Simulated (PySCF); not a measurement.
Part of a log for Cu(IH)(SH) (`[SH][Cu]<-[c-]1[nH]cc[nH+]1`): ground state, then the species with a core hole.

The calculation used PySCF 2.14.0, delta-SCF UKS SCAN, pcX-2 on the ionised atom (unc-x2c-TZVPall on a metal), pcseg-1 elsewhere, spin-free X2C. Atoms in this output count from 0. The cycles run on a coarse integration grid; for E(ground) and E(ion) the exchange–correlation energy is redone on a finer one, so they differ from the last cycle, and only they enter the binding energy.

Coordinates (Å, PBE0-D3(BJ)/def2-SVP):
```
Cu     0.108149     0.028731    -2.141484
C      0.108764     0.026556    -0.238799
N     -0.271057     1.017619     0.600443
C     -0.140727     0.674903     1.928162
C      0.345381    -0.594089     1.937595
N      0.484800    -0.952750     0.614723
H     -0.610954     1.907381     0.259329
H     -0.393321     1.345276     2.744394
H      0.595982    -1.253416     2.763404
H      0.830206    -1.845628     0.287591
S      0.137933     0.072956    -4.301342
H     -1.079674    -0.510299    -4.403024
```

```
ground state, core basis on atom 0 (Cu), 208 functions
  cycle   1  E = -2267.20551141  |g| = 1.05e+01
  cycle   2  E = -2127.03396311  |g| = 3.06e+01
  cycle   3  E = -2259.01697863  |g| = 1.49e+01
  cycle   4  E = -2250.64347685  |g| = 1.05e+01
  ...
  cycle  16  E = -2280.86584787  |g| = 1.05e-03
  cycle  17  E = -2280.86584617  |g| = 6.93e-04
  cycle  18  E = -2280.86584957  |g| = 2.99e-04
  E(ground) = -2280.98104351 Eh
hole in Cu 2p of atom 0
  cycle   1  E = -2245.05987385  |g| = 4.19e+00
  cycle   2  E = -2242.28794958  |g| = 5.72e+00
  cycle   3  E = -2245.86434969  |g| = 1.20e+00
  cycle   4  E = -2245.85352245  |g| = 8.13e-01
  ...
  cycle   8  E = -2246.21605044  |g| = 5.58e-03
  cycle   9  E = -2246.21606216  |g| = 2.25e-03
  cycle  10  E = -2246.21606407  |g| = 4.52e-04
  E(ion) = -2246.28001313 Eh   <S^2> = 0.7526   hole on atom = 1.000
```

**Question.** What energy does this spin-free Cu 2p hole on atom 0 cost, and which doublet follows from it?

**Answer.** (-2246.280013 − (-2280.981044)) Eh × 27.2114 eV/Eh = 944.26 eV. With the spin–orbit matrix of the shell the program then gives 2p3/2 = 937.41 eV and 2p1/2 = 958.07 eV; their weighted mean, 944.30 eV, differs from that hole by +0.04 eV, as the three ground-state 2p orbitals of the atom aren't degenerate.

```
ground state, core basis on atom 10 (S), 186 functions
  cycle   1  E = -2278.08467409  |g| = 4.06e-01
  cycle   2  E = -2278.08453641  |g| = 4.36e-02
  cycle   3  E = -2278.08313500  |g| = 9.07e-02
  cycle   4  E = -2278.08471327  |g| = 4.39e-02
  cycle   5  E = -2278.08500826  |g| = 1.27e-02
  cycle   6  E = -2278.08502900  |g| = 5.21e-03
  cycle   7  E = -2278.08503794  |g| = 5.79e-04
  cycle   8  E = -2278.08503607  |g| = 1.62e-04
  E(ground) = -2278.12430316 Eh
hole in S 1s of atom 10
  cycle   1  E = -2185.92825973  |g| = 5.08e+00
  cycle   2  E = -2184.56650012  |g| = 2.44e+00
  cycle   3  E = -2171.25321831  |g| = 3.35e+00
  cycle   4  E = -2187.02998397  |g| = 5.55e-01
  ...
  cycle  10  E = -2187.15103161  |g| = 2.69e-03
  cycle  11  E = -2187.15103486  |g| = 9.34e-04
  cycle  12  E = -2187.15103472  |g| = 2.36e-04
  E(ion) = -2187.18273605 Eh   <S^2> = 0.7514   hole on atom = 1.000
```

**Question.** What is the S 1s binding energy of atom 10?

**Answer.** (-2187.182736 − (-2278.124303)) Eh × 27.2114 eV/Eh = 2474.65 eV, for the sulfur bonded to Cu and H.

```
ground state, core basis on atom 2 (N), 175 functions
  cycle   1  E = -2277.95345796  |g| = 7.40e-02
  cycle   2  E = -2277.95324517  |g| = 3.91e-02
  cycle   3  E = -2277.95198911  |g| = 9.60e-02
  cycle   4  E = -2277.95342766  |g| = 2.33e-02
  cycle   5  E = -2277.95353334  |g| = 2.20e-03
  cycle   6  E = -2277.95353372  |g| = 7.21e-04
  cycle   7  E = -2277.95353464  |g| = 2.52e-04
  E(ground) = -2278.00560717 Eh
hole in N 1s of atom 2
  cycle   1  E = -2262.27335057  |g| = 1.87e+00
  cycle   2  E = -2251.11642650  |g| = 4.47e+00
  cycle   3  E = -2261.82217316  |g| = 1.52e+00
  cycle   4  E = -2254.32994564  |g| = 4.84e+00
  ...
  cycle  17  E = -2262.98901470  |g| = 1.24e-03
  cycle  18  E = -2262.98901509  |g| = 8.81e-04
  cycle  19  E = -2262.98901719  |g| = 2.08e-04
  E(ion) = -2263.03986813 Eh   <S^2> = 0.8407   hole on atom = 1.000
```

**Question.** What is the N 1s binding energy of atom 2?

**Answer.** (-2263.039868 − (-2278.005607)) Eh × 27.2114 eV/Eh = 407.24 eV, for the nitrogen bonded to 2 C and H.

The ground state is recomputed for each atom, because the flexible core basis sits on the ionised atom alone; energies of different blocks can't be mixed. Isolated species at its PBE0-D3(BJ)/def2-SVP geometry, gas phase. Metal 2p energies of this one-determinant scheme are less reliable than its 1s energies.
Labels such as C1 count atoms from 1, the log's own numbers from 0.

The PySCF run behind this (12 atoms in its input) took 3.4 min on one thread of Intel Xeon at 2.5 GHz, with a peak memory of 0.7 GiB. The host was shared, so the time is rough.
